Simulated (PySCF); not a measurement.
Atomic charges by several schemes

Species: C8H13FO.
Atom-mapped SMILES: `[CH3:1][CH2:2][C@@H:3]1[CH2:4][C@@H:5]([C:6](=[O:7])[F:8])[C@H:9]1[CH3:10]` (hydrogens: H11, H12, H13 on C1; H14, H15 on C2; H16 on C3; H17, H18 on C4; H19 on C5; H20 on C9; H21, H22, H23 on C10)

Structure used (GFN2-xTB), in Å, numbered top down from 1:
```
atom  x, y, z in Å
C1     2.9579    0.4862    0.1009
C2     1.8144   -0.4670    0.4291
C3     0.4929    0.0233   -0.1413
C4    -0.1320    1.2708    0.5107
C5    -1.4846    0.5480    0.6048
C6    -2.4591    0.9833   -0.4256
O7    -2.3277    1.6965   -1.3568
F8    -3.6876    0.4157   -0.1989
C9    -0.7669   -0.7860    0.2294
C10   -1.3947   -1.6486   -0.8480
H11    3.0821    0.5746   -0.9759
H12    3.8910    0.1241    0.5259
H13    2.7557    1.4753    0.5048
H14    1.7253   -0.5697    1.5133
H15    2.0338   -1.4548    0.0173
H16    0.5800    0.1422   -1.2226
H17   -0.1424    2.1722   -0.0975
H18    0.2881    1.4941    1.4886
H19   -1.9816    0.5369    1.5761
H20   -0.6017   -1.3828    1.1288
H21   -1.5278   -1.0860   -1.7699
H22   -0.7535   -2.5024   -1.0562
H23   -2.3662   -2.0190   -0.5268
```

Density: PBE0/pcSseg-1 (PySCF); schemes: Mulliken, IAO, Hirshfeld and ESP-fitted. Isolated species at its GFN2-xTB geometry (one conformer only).

Problem. What partial charge does each atom carry?

Solution. In e; atoms taken as equivalent share a row and are averaged (×n: the atom named and its like, n in all):

```json
{"atom": "C1", "environment": "methyl carbon", "Mulliken": "-0.261", "IAO": "-0.417", "Hirshfeld": "-0.116", "ESP-fitted": "-0.272"}
{"atom": "C2", "environment": "chain CH2 carbon", "Mulliken": "-0.188", "IAO": "-0.249", "Hirshfeld": "-0.067", "ESP-fitted": "+0.083"}
{"atom": "C3", "environment": "four-membered-ring carbon", "Mulliken": "-0.285", "IAO": "-0.108", "Hirshfeld": "-0.023", "ESP-fitted": "+0.110"}
{"atom": "C4", "environment": "four-membered-ring carbon", "Mulliken": "-0.041", "IAO": "-0.270", "Hirshfeld": "-0.073", "ESP-fitted": "-0.322"}
{"atom": "C5", "environment": "sp3 carbon next to a carbonyl", "Mulliken": "-0.338", "IAO": "-0.187", "Hirshfeld": "-0.038", "ESP-fitted": "-0.135"}
{"atom": "C6", "environment": "acyl halide carbon", "Mulliken": "+0.594", "IAO": "+0.611", "Hirshfeld": "+0.243", "ESP-fitted": "+0.685"}
{"atom": "O7", "environment": "carbonyl oxygen", "Mulliken": "-0.340", "IAO": "-0.388", "Hirshfeld": "-0.219", "ESP-fitted": "-0.447"}
{"atom": "F8", "environment": "acyl fluorine", "Mulliken": "-0.291", "IAO": "-0.302", "Hirshfeld": "-0.102", "ESP-fitted": "-0.277"}
{"atom": "C9", "environment": "four-membered-ring carbon", "Mulliken": "-0.242", "IAO": "-0.090", "Hirshfeld": "-0.011", "ESP-fitted": "+0.116"}
{"atom": "C10", "environment": "methyl carbon", "Mulliken": "-0.180", "IAO": "-0.430", "Hirshfeld": "-0.124", "ESP-fitted": "-0.588"}
{"atom": "H11/H12/H13", "environment": "methyl hydrogen", "Mulliken": "+0.114", "IAO": "+0.139", "Hirshfeld": "+0.041", "ESP-fitted": "+0.068"}
{"atom": "H14", "environment": "methylene hydrogen", "Mulliken": "+0.104", "IAO": "+0.124", "Hirshfeld": "+0.034", "ESP-fitted": "-0.007"}
{"atom": "H15", "environment": "methylene hydrogen", "Mulliken": "+0.121", "IAO": "+0.132", "Hirshfeld": "+0.038", "ESP-fitted": "-0.010"}
{"atom": "H16", "environment": "methine hydrogen", "Mulliken": "+0.113", "IAO": "+0.130", "Hirshfeld": "+0.039", "ESP-fitted": "+0.037"}
{"atom": "H17", "environment": "methylene hydrogen", "Mulliken": "+0.139", "IAO": "+0.152", "Hirshfeld": "+0.037", "ESP-fitted": "+0.100"}
{"atom": "H18", "environment": "methylene hydrogen", "Mulliken": "+0.116", "IAO": "+0.138", "Hirshfeld": "+0.043", "ESP-fitted": "+0.121"}
{"atom": "H19", "environment": "methine hydrogen", "Mulliken": "+0.150", "IAO": "+0.162", "Hirshfeld": "+0.049", "ESP-fitted": "+0.085"}
{"atom": "H20", "environment": "methine hydrogen", "Mulliken": "+0.116", "IAO": "+0.136", "Hirshfeld": "+0.044", "ESP-fitted": "+0.039"}
{"atom": "H21/H22/H23", "environment": "methyl hydrogen", "Mulliken": "+0.124", "IAO": "+0.146", "Hirshfeld": "+0.041", "ESP-fitted": "+0.160"}
```

Mean size of the charges over all atoms: IAO 0.212 e, Mulliken 0.188 e, ESP-fitted 0.179 e, Hirshfeld 0.067 e. Each set sums to the total charge, 0, to within 0.001 e. The Hirshfeld scheme divides the density at each point in proportion to the densities of the neutral, spherically averaged free atoms.

Lowest charge. The schemes don't all agree: Mulliken O7 (-0.340); IAO C10 (-0.430); Hirshfeld O7 (-0.219); ESP-fitted C10 (-0.588).

Highest charge. All schemes agree: Mulliken C6 (+0.594); IAO C6 (+0.611); Hirshfeld C6 (+0.243); ESP-fitted C6 (+0.685).

Problem. How closely do the schemes follow one another over all atoms?

Solution. Correlation coefficient and root-mean-square difference: IAO with Hirshfeld 0.96, 0.165 e; Mulliken with IAO 0.92, 0.100 e; Hirshfeld with ESP-fitted 0.90, 0.175 e; Mulliken with Hirshfeld 0.89, 0.149 e; IAO with ESP-fitted 0.88, 0.122 e; Mulliken with ESP-fitted 0.73, 0.177 e.

Problem. Sum the charges by element, for elements with more than one atom.

Solution. 
```
element  atoms  Mulliken     IAO  Hirshfeld  ESP-fitted
      C      8    -0.941  -1.140     -0.209      -0.324
      H     13    +1.572  +1.829     +0.529      +1.048
```

Run time: the PBE0/pcSseg-1 NMR shielding run behind this (23 atoms in its input) took 3.2 min (wall time) on one thread (processor not recorded).
